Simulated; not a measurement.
Values are calculated unless marked as measured or tabulated.
Q: All-electron atom: Ac LXIII in [Ar] 3d9 (the NIST ground configuration). Code: a radial shooting solver on a logarithmic mesh with Libxc functionals. Model: scalar-relativistic Kohn-Sham, r2SCAN, spin-polarised, spherical densities, finite nucleus; open shells are filled with parallel spins first (spin-orbit coupling, left out, can overturn this in heavy ions); meta-GGA in the generalised Kohn-Sham scheme; Fermi nuclear charge, rms radius 5.6697 fm. Some entries of the table are withheld. Estimate them.

orbital,occ.,eigenvalue (hartree),<r> (bohr),<r^2> (bohr^2)
1s up,1,-4083.439,0.01433,0.0002872
1s down,1,-4083.439,0.01433,0.0002872
2s up,1,-871.7948,0.06003,0.004283
2s down,1,-871.5344,0.06001,0.004281
2p up,3,(1),0.05541,0.003760
2p down,3,(2),0.05540,0.003757
3s up,1,-316.5256,(3),0.02622
3s down,1,-316.2478,(4),0.02624
3p up,3,-283.3764,0.1536,0.02730
3p down,3,-283.0990,0.1537,0.02733
3d up,5,-254.9636,0.1384,0.02222
3d down,4,-254.6017,0.1385,0.02225

A: 
(1) 2p up eigenvalue (hartree): -755.6420
(2) 2p down eigenvalue (hartree): -755.4262
(3) 3s up <r> (bohr): 0.1515
(4) 3s down <r> (bohr): 0.1515

Time and hardware: the run behind this needed 0.12 s (wall time) on one thread (processor not recorded).
